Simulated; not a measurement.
Species: neutral lutetium. Configuration: [Xe] 4f14 5d1 6s2.

All-electron calculation, Dirac Kohn-Sham, PBE, spin-unpolarised, spherical densities, finite nucleus; open shells fill j = l - 1/2 first; Fermi nuclear charge, rms radius 5.37 fm. Program: a radial shooting solver on a logarithmic mesh with Libxc functionals.

Energy parts (eV):
| part | energy |
|---|---|
| total | -396720.41 |
| kinetic | 442076.57 |
| electron-nucleus | -986464.20 |
| Hartree | 155887.93 |
| exchange-correlation | -8220.72 |

Orbitals (lengths in bohr, moments of r in powers of bohr; <r^-3> diverges for s and p1/2):
orbital	occ.	eigenvalue (eV)	<r^-3>	<r^4>	small-component weight
1s1/2	2	-63143.43	-	7.076e-07	7.11e-02
2s1/2	2	-10742.17	-	0.0001076	1.60e-02
2p1/2	2	-10254.56	-	0.00006533	1.61e-02
2p3/2	4	-9137.085	14150	0.00009203	1.46e-02
3s1/2	2	-2434.203	-	0.004025	5.22e-03
3p1/2	2	-2218.137	-	0.003580	5.16e-03
3p3/2	4	-1979.786	3144	0.004618	4.75e-03
3d3/2	4	-1612.489	539.7	0.003187	4.63e-03
3d5/2	6	-1560.449	465.5	0.003446	4.52e-03
4s1/2	2	-484.4264	-	0.09706	1.69e-03
4p1/2	2	-396.3824	-	0.1077	1.61e-03
4p3/2	4	-342.1566	715.3	0.1396	1.45e-03
4d3/2	4	-197.2938	106.1	0.1887	1.26e-03
4d5/2	6	-187.3936	89.64	0.2054	1.22e-03
4f5/2	6	-10.2913	14.29	1.458	7.76e-04
4f7/2	8	-8.7691	13.58	1.689	7.55e-04
5s1/2	2	-60.7442	-	3.599	3.45e-04
5p1/2	2	-36.4398	-	6.176	2.72e-04
5p3/2	4	-29.5710	88.27	8.757	2.32e-04
5d3/2	1	-1.8670	3.583	274.1	6.56e-05
5d5/2	0	-1.5550	2.768	362.7	5.83e-05
6s1/2	2	-4.6081	-	377.6	3.39e-05

The highest occupied level is 5d3/2 at -1.867 eV. For comparison, the ionisation energy in NIST's Atomic Spectra Database is 5.426 eV (measured). In exact Kohn-Sham theory the highest level is minus the ionisation energy, but local and semilocal functionals leave it too shallow, through self-interaction and a potential that decays too fast; potentials with the right tail come closer. The electron density at the nucleus is 1.111e+06 e/bohr^3. Summed over all electrons, <r^2> = 73.93 bohr^2, which gives a Langevin (diamagnetic) susceptibility term of -58.6 x 10^-6 cm^3/mol. The density falls to 0.001 e/bohr^3 at r = 5.06 bohr.

Beside tabulated values, note that spin-unpolarised runs miss the spin-polarisation part of the exchange energy of open shells.

Cost: the calculation behind this needed 0.21 s on one thread (processor not recorded).
